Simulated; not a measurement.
Results of the Gaussian-basis code of the program.

A structure relaxed at PBE0-D4/def2-TZVP, charge 0, multiplicity 1:

```xyz
9

F     0.6609   -1.9609   -0.3714
C    -0.0482   -1.0119    0.2935
O    -1.0837   -0.4796   -0.4917
C    -0.4915    0.8366   -0.5109
C     0.6327    0.3430    0.3488
Se    2.0709    0.9815    1.0724
H    -0.3987   -1.4558    1.2308
H    -0.2070    1.1543   -1.5196
H    -1.1353    1.5927   -0.0518
```

Give its formula and SMILES.

C3H3FOSe, `FC1OCC1=[Se]`.

Summarise the bond lengths by kind.

1 × C–F 1.359 Å; 2 × C–O 1.404 to 1.443 Å; 2 × C–C 1.499 to 1.517 Å; 3 × C–H 1.094 to 1.095 Å; 1 × C–Se 1.732 Å.

Wall time of a run on this molecule: PBE0-D4/def2-TZVP vibrational analysis, 3 min. It ran on 4 threads (processor not recorded). Development build of the program.
